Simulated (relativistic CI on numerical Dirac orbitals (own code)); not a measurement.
Slater and spin-orbit integrals, Db²⁴⁺

These numbers are calculated, not measured: Dirac-Coulomb-Breit CI, KLI orbitals optimised for each configuration, model QED, unscaled Slater integrals (own radial code, finite nucleus).

Slater integrals F^k, G^k are unscaled and averaged over j, outside the closed core [Xe] 4f14; ζ comes from projecting the Hamiltonian with its Breit term on Σ l·s of the shell.

- 5d¹⁰5f6s²: ζ(5f) = 11695 cm⁻¹; <r>(5f) = 0.6915, <r^2>(5f) = 0.543 (bohr units).
- 5d¹⁰5f²6s: F^2(5f,5f) = 148000, F^4(5f,5f) = 100730, F^6(5f,5f) = 75804, ζ(5f) = 11532, G^3(5f,6s) = 54817 cm⁻¹; <r>(5f) = 0.694, <r^2>(5f) = 0.5468, <r>(6s) = 0.9123, <r^2>(6s) = 0.9228 (bohr units).
- 5d¹⁰5f6s6p: ζ(5f) = 11849, G^3(5f,6s) = 54520, F^2(5f,6p) = 96730, G^2(5f,6p) = 40727, G^4(5f,6p) = 34996, G^1(6s,6p) = 127290, ζ(6p) = 275380 cm⁻¹; <r>(5f) = 0.6903, <r^2>(5f) = 0.5411, <r>(6s) = 0.9102, <r^2>(6s) = 0.9186, <r>(6p) = 1.009, <r^2>(6p) = 1.132 (bohr units).

Averages of the first 10 configurations, taken without configuration mixing, which lowers the lowest level and can move excited configurations by several eV; other configurations of the list can lie among them:

| Configuration | Parity | States | Average energy above the lowest level (eV) |
| --- | --- | --- | --- |
| 5d¹⁰5f6s² | odd | 14 | 3.2 |
| 5d¹⁰5f²6s | even | 182 | 10.5 |
| 5d¹⁰5f6s6p | even | 168 | 75.1 |
| 5d¹⁰6s²6p | odd | 6 | 68.2 |
| 5d¹⁰5f6s6d | odd | 280 | 159.0 |
| 5d¹⁰6s²5g | even | 18 | 175.9 |
| 5d¹⁰6s6p² | even | 30 | 142.4 |
| 5d⁹5f²6s² | even | 910 | 186.0 |
| 5d¹⁰5f²6d | even | 910 | 166.4 |
| 5d¹⁰5f6s6f | even | 392 | 236.6 |

Run time: the run behind this took 2.9 s (wall time) on one thread of Arm Neoverse N1. The host was shared with other jobs, which can slow a run.
